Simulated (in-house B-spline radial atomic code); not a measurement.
Ionisation energies with and without relativity, with size and susceptibility from the Dirac run. Dirac energy differences include first-order Breit, QED and recoil terms. NIST's values go from ground level to ground level; the uncertainty of those that are theory runs from under 0.1 % in few-electron ions to several per cent in heavy many-electron ones. Computed with a B-spline radial code for spherical atoms: non-relativistic Hartree-Fock and Dirac-Hartree-Fock, averages of the configuration (point nuclei without relativity, finite nuclei with it).

For ions that NIST doesn't list, the configuration is carried over from the isoelectronic series.

| ion | configuration | configuration after | ionisation non-relativistic (eV) | ionisation Dirac Breit and QED (eV) | tabulated value (eV) | tabulated kind | radius at density 0.001 (bohr) | diamagnetic susceptibility (10⁻⁶ cm³/mol) |
| --- | --- | --- | --- | --- | --- | --- | --- | --- |
| Lr | [Rn] 5f14 7s2 7p1 | [Rn] 5f14 7s2 | 4.023 | 3.743 | 4.96 | measured | 5.359 | -84.421 |
| Rf | [Rn] 5f14 6d2 7s2 | [Rn] 5f14 6d1 7s2 | 7.470 | 4.537 | 6.02 | tabulated theory | 5.05 | -70.987 |
| Db | [Rn] 5f14 6d3 7s2 | [Rn] 5f14 6d2 7s2 | 8.605 | 5.425 | 6.8 | tabulated theory | 4.954 | -69.823 |
| Sg | [Rn] 5f14 6d4 7s2 | [Rn] 5f14 6d3 7s2 | 9.737 | 6.300 | 7.8 | semi-empirical | 4.852 | -68.612 |
| Bh | [Rn] 5f14 6d5 7s2 | [Rn] 5f14 6d4 7s2 | 10.876 | 7.173 | 7.7 | semi-empirical | 4.751 | -67.403 |
| Hs | [Rn] 5f14 6d6 7s2 | [Rn] 5f14 6d5 7s2 | 12.027 | 8.050 | 7.6 | semi-empirical | 4.653 | -66.214 |
| Mt | [Rn] 5f14 6d7 7s2 | [Rn] 5f14 6d6 7s2 | 13.192 | 8.934 | - | - | 4.558 | -65.054 |
| Ds | [Rn] 5f14 6d9 7s1 | [Rn] 5f14 6d7 7s2 | - | - | - | - | 4.426 | -62.665 |
| Rg | [Rn] 5f14 6d10 7s1 | [Rn] 5f14 6d9 7s1 | 12.372 | 9.283 | - | - | 4.34 | -61.602 |
| Cn | [Rn] 5f14 6d10 7s2 | [Rn] 5f14 6d10 7s1 | 6.240 | 11.573 | - | - | 4.299 | -61.767 |
| Fl | [Rn] 5f14 6d10 7s2 7p2 | [Rn] 5f14 6d10 7s2 7p1 | 5.887 | 6.228 | - | - | 4.819 | -74.59 |

Time and hardware: 43 timed runs behind this took 0.12 to 3.8 s of wall time each (median 2 s), on one thread (processor not recorded).
